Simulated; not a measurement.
# A barrier at the coupled-cluster level

Start structure (Si2H4F2, closed shell), relaxed at PBE0-D4/def2-TZVP:

```xyz
8
angstrom
Si -1.2461 -1.3608 -0.9865
F -0.1762 -1.8504 -2.0755
F -2.0757 -0.2931 -1.8481
H 0.4445 0.6301 -0.4729
Si 0.7022 0.7016 0.9963
H -0.5841 0.9487 1.6918
H 1.6521 1.8126 1.2560
H 1.2834 -0.5889 1.4391
```

The step: SiF₂ + SiH₄ → Si₂H₄F₂ ([F][SiH]([F])[SiH3]); bonds formed: Si1–H4, Si1–Si5; bonds broken: H4–Si5. Computed with an electronic-structure code (basis: def2-TZVPP and def2-QZVPP); correlated methods freeze the cores. Extrapolation: Hartree–Fock as exp(−7.88 √X), correlation as X^−2.97. Energies below are by CCSD(T) at an estimated basis limit (MP2 extrapolated from triple and quadruple zeta, plus CCSD(T) − MP2 in triple zeta).

Q: What are the electronic barrier and the energy of the step, from the start structure to the end structure? (Judge from chemistry; the value comes from the calculation.)

A: Computed: Barrier 115.8 kJ/mol; step energy -126.8 kJ/mol (downhill); reverse barrier, their difference, 242.6 kJ/mol. Barrier and step energy count from the start structure, the reverse barrier from the end structure.

The saddle point: One imaginary mode of 511i cm⁻¹.
```json
{"pair": "Si1–H4", "start (Å)": "2.66", "saddle (Å)": "1.74", "end (Å)": "1.48"}
{"pair": "Si1–Si5", "start (Å)": "3.46", "saddle (Å)": "2.35", "end (Å)": "2.34"}
{"pair": "H4–Si5", "start (Å)": "1.49", "saddle (Å)": "1.73", "end (Å)": "3.27"}
```

Zero-point energy (harmonic, PBE0-D4): ZPE is 96.6 kJ/mol at the start and 99.5 kJ/mol at the saddle, so the barrier goes from 115.8 to 118.7 kJ/mol.

No T1 diagnostic of these runs exceeds 0.014. The restricted Hartree–Fock reference is unstable towards an unrestricted one at one or more of these structures.

Losses and insertions of silylenes and their heavier kin drive the gas-phase chemistry of silicon and germanium vapour deposition.

Labels in which every atom is bracketed show which atoms are joined, not bond orders.

For scale, one of the runs: CCSD(T)/def2-TZVPP, 202 basis functions, launched by `dft run in.yaml --threads 4 --pin off --events-out ev --progress --plain --max-ram 9574MiB`. Hardware: 4 CPU threads of an Intel Xeon, shared host. Wall time 66 s; peak host memory 2.5 GiB.
